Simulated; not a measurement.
The numbers below are computed, except where a source is named.
Cf16+, 82 electrons, occupied as [Hg] 5f2. Code: a radial shooting solver on a logarithmic mesh with Libxc functionals. Model: Dirac Kohn-Sham, BLYP, spin-unpolarised, spherical densities, finite nucleus; open shells fill j = l - 1/2 first; Fermi nuclear charge, rms radius 5.84 fm (estimated from 0.836 A^(1/3) + 0.57 fm).

X-ray form factor f0, the Fourier transform of the density (f0(0) = 82):

sin(theta)/lambda (1/angstrom),f0 (electrons)
0.05,81.667
0.1,80.685
0.15,79.110
0.2,77.021
0.25,74.523
0.3,71.726
0.4,65.674
0.5,59.617
0.6,54.039
0.8,44.958
1,38.295
1.25,32.029
1.5,27.024
2,19.664

Run time: the calculation behind this took 0.17 s on one thread (processor not recorded).
